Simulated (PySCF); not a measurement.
The numbers are results of PySCF 2.14.0 with PBE-D3(BJ)/def2-TZVP // B3LYP-D3(BJ)/def2-SVP, not measurements. All species are isolated molecules in the gas phase. One relaxed conformer stands for a flexible species; it need not be the lowest. Excitations are Tamm–Dancoff values on a coarser integration grid. The basis has no diffuse functions, so Rydberg states are missing or too high.

Reference species (SMILES): `CN(C)B(N(C)C)N(C)C` (neutral, multiplicity 1).

```yaml
T1 excitation (TDA): 4.59 eV
S1 oscillator strength: 0.003
```

Changed species: `N(B(N(C)C)I)(C)C` (C–N–B–I torsion 150°, I–B–N–C torsion -24°) (1 of 3 N(CH3)2 replaced by I; the reference has 0 of 3 N(CH3)2 replaced by I).

Question: What does the change do to the T1 excitation (TDA) and S1 oscillator strength?

Answer: the T1 excitation (TDA) stays essentially unchanged; the S1 oscillator strength is nearly the same.
